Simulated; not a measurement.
Two isomers of CH5ClOSi2: A = `Cl[SiH2][SiH]1CO1`, B = `Cl[SiH]1CO[SiH2]1`.

Calculated with an electronic-structure code (gas phase, PBE0-D4/def2-TZVP geometries, no zero-point term in ΔE). CCSD(T)/CBS adds triple-zeta CCSD(T) − MP2 to the extrapolated MP2 energy (def2 sets, frozen cores). Functionals use def2-TZVPP. B3LYP here is the variant with VWN-RPA as its local correlation; programs differ in this. Each species was taken in one conformer, which may not be the lowest.

Task: Which is lower in electronic energy at CCSD(T)/CBS, and by how much? (An estimate is asked.)

Result: the program gave: B, by 69.8 kJ/mol.

Task: Give E(B) − E(A) in kJ/mol with CCSD(T)/def2-TZVPP, CCSD/def2-TZVPP, B3LYP-D4, ωB97M-V, PBE-D4, MP2/def2-TZVPP, B3LYP. (An estimate is asked.)

Result: The calculation gave: CCSD(T)/def2-TZVPP -70.0, CCSD/def2-TZVPP -71.8, B3LYP-D4 -69.2, ωB97M-V -73.3, PBE-D4 -62.7, MP2/def2-TZVPP -70.8, B3LYP -65.3. None reverses the order clearly.

Largest T1 diagnostic: 0.014.

From PBE to PBE0 (25 % exact exchange), in def2-TZVPP and without D4, E(B) − E(A) moves by −8.5 kJ/mol. The D4 term adds −3.8 kJ/mol with B3LYP and −1.9 kJ/mol with PBE0; it sums over pairs of atoms, weighted by their polarisabilities, and B3LYP, whose exchange is more repulsive, gets the larger term.

Wall times of runs on species here (10 atoms): PBE-D4/def2-TZVPP single point (2 runs), 2.9 to 3.5 s each; B3LYP-D4/def2-TZVPP single point (2 runs), 4.9 to 6 s each; wB97M-V/def2-TZVPP single point (2 runs), 11 to 14 s each; CCSD(T)/def2-TZVPP single point (2 runs), 2.1 to 2.6 min each. They ran on 4 threads of Arm Neoverse V1 or Arm Neoverse V2. The hosts were shared, and the program was a development build.
